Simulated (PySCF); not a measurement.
**How methods differ on the excitation energy of Ra**

Ra [Rn] 7s2 (1S) → Ra [Rn] 7s1 8s1 (3S), as a difference of total energies. All numbers are calculated (PySCF 2.14, the spin-free X2C one-electron Hamiltonian (Gaussian nucleus), in aug-cc-pVDZ-X2C (9s8p6d1f, 70 functions)). Correlated levels: valence: [Rn] frozen. The calculations carry no spin-orbit coupling.

Task: Order these methods by the excitation energy they give, lowest first.
A. SCS-MP2 (valence)
B. MP2 (valence)
C. CCSD (valence)
D. UHF

Result: D (20461 cm⁻¹), B (22999 cm⁻¹), A (23862 cm⁻¹), C (24088 cm⁻¹).

Errors of the correlated levels include the incompleteness of this basis and the frozen core.

With two correlated electrons CCSD is exact in that space.

For comparison: 26754 cm⁻¹ (measured; NIST levels).
